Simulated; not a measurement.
Program: an electronic-structure code.

input.yaml

```yaml
accuracy: low
crystal:
  lattice:
    - [6.98, 0.0, 0.0]
    - [0.0, 6.98, 0.0]
    - [0.0, 0.0, 6.98]
  atoms:
    - { symbol: Li, position: [0.13949401, -0.37424982, 0.06897444] }
    - { symbol: Li, position: [0.53781558, 0.04483199, 0.01124789] }
    - { symbol: Li, position: [-0.14560192, 0.41678236, -0.14855856] }
    - { symbol: Li, position: [-0.00494316, -0.00706673, 0.37681415] }
    - { symbol: Li, position: [0.21347633, 0.32480993, 0.25600031] }
    - { symbol: Li, position: [0.47020105, 0.45479956, -0.03163877] }
    - { symbol: Li, position: [0.51710814, 0.0735114, 0.45791216] }
    - { symbol: Li, position: [0.76767387, 0.33164678, 0.24730156] }
    - { symbol: Li, position: [0.03154336, 0.55431127, 0.51686873] }
    - { symbol: Li, position: [0.32312795, 0.78604692, 0.34103413] }
    - { symbol: Li, position: [0.2649053, 0.26447512, 0.65879063] }
    - { symbol: Li, position: [0.51856984, 0.56915679, 0.59053782] }
    - { symbol: Li, position: [0.74587924, 0.71271564, 0.18516137] }
    - { symbol: Li, position: [0.78919466, 0.15666598, 0.65881063] }
    - { symbol: Li, position: [0.21724199, 0.85264332, 0.78568493] }
    - { symbol: Li, position: [0.73170791, 0.77137857, 0.74707332] }
    - { symbol: Li, position: [0.00812831, 0.07296563, 1.02670486] }
basis:
  ecutwfc: 420.0
kpoints:
  mp_grid: { grid: [2, 2, 2] }
hamiltonian:
  xc: pbe
scf:
  occupations: { method: fermi_dirac, width: 0.15 }
  lower_state_search: "off"
  max_iter: 54
md:
  timestep: -0.5
  n_steps: 25
  ensemble: nvt_langevin
  temperature: 840.0
  initial_velocities: maxwell_boltzmann
  seed: 262766
  friction: 0.005
```

Launched with:

```bash
$ dft run input.yaml --threads 1 --pin off --max-ram 3072MiB --backend cpu --events-out ev --progress --plain --runs-dir out
```

Problem. What does the program answer?

Solution. The program refused the input.

```
Error: invalid value for `md.timestep`: must be finite and > 0; got -0.5 fs
```

Cost: the PBE dynamics run behind this (17 atoms in its input) lasted 0.02 s of wall time on one thread of Arm Neoverse V2. The host was shared with other jobs. The program was a development build.
